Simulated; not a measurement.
Values are calculated unless marked as measured or tabulated.
All-electron atom: the californium ion Cf5+ in [Rn] 5f7. Code: a radial shooting solver on a logarithmic mesh with Libxc functionals. Model: Dirac Kohn-Sham, BLYP, spin-unpolarised, spherical densities, finite nucleus; open shells are shared between the two j in proportion to 2j + 1; Fermi nuclear charge, rms radius 5.84 fm (estimated from 0.836 A^(1/3) + 0.57 fm).

Normalised radial functions P(r) = r R(r) (large component), r in bohr:

r            5d5/2    6p3/2
0.0005119   0.0000   0.0005
0.0005912   0.0000   0.0006
0.0006828   0.0000   0.0008
0.0007949   0.0000   0.0011
0.000918    0.0000   0.0015
0.00106     0.0000   0.0019
0.001224    0.0000   0.0024
0.001414    0.0001   0.0032
0.001646    0.0001   0.0042
0.001901    0.0001   0.0054
0.002196    0.0002   0.0069
0.002536    0.0003   0.0089
0.002928    0.0004   0.0114
0.003382    0.0007   0.0146
0.003937    0.0010   0.0189
0.004547    0.0015   0.0240
0.005251    0.0023   0.0302
0.006064    0.0034   0.0379
0.007004    0.0050   0.0473
0.008153    0.0075   0.0591
0.009416    0.0109   0.0724
0.01087     0.0158   0.0876
0.01256     0.0228   0.1047
0.0145      0.0326   0.1231
0.01688     0.0471   0.1431
0.0195      0.0659   0.1612
0.02252     0.0911   0.1763
0.02601     0.1240   0.1858
0.03004     0.1659   0.1865
0.03497     0.2206   0.1737
0.04038     0.2820   0.1452
0.04664     0.3503   0.0988
0.05386     0.4204   0.0346
0.0622      0.4839  -0.0434
0.07184     0.5283  -0.1263
0.08363     0.5374  -0.2037
0.09658     0.4928  -0.2492
0.1115      0.3828  -0.2495
0.1288      0.2029  -0.1926
0.1488     -0.0362  -0.0793
0.1732     -0.3194   0.0813
0.2        -0.5650   0.2335
0.231      -0.7268   0.3370
0.2668     -0.7483   0.3479
0.3081     -0.5965   0.2444
0.3587     -0.2558   0.0281
0.4142      0.1838  -0.2208
0.4784      0.6483  -0.4305
0.5525      1.0396  -0.5220
0.6381      1.2781  -0.4477
0.7428      1.3258  -0.1955
0.8578      1.1982   0.1475
0.9907      0.9629   0.5029
1.144       0.6919   0.7862
1.321       0.4442   0.9409
1.526       0.2535   0.9512
1.777       0.1220   0.8308
2.052       0.0528   0.6432
2.369       0.0194   0.4399
2.736       0.0060   0.2643
3.16        0.0015   0.1377
3.679       0.0003   0.0577
4.249       0.0000   0.0207
4.907       0.0000   0.0060

5d5/2: eigenvalue -185.97 eV, 2 radial nodes at r = 0.146, 0.391 bohr, <r> = 0.779 bohr, 90 % of the charge inside 1.13 bohr. 6p3/2: eigenvalue -76.271 eV, 4 radial nodes at r = 0.0576, 0.161, 0.365, 0.809 bohr, <r> = 1.57 bohr, 90 % of the charge inside 2.23 bohr.

Timing: the run behind this took 0.19 s of wall time on one thread (processor not recorded).
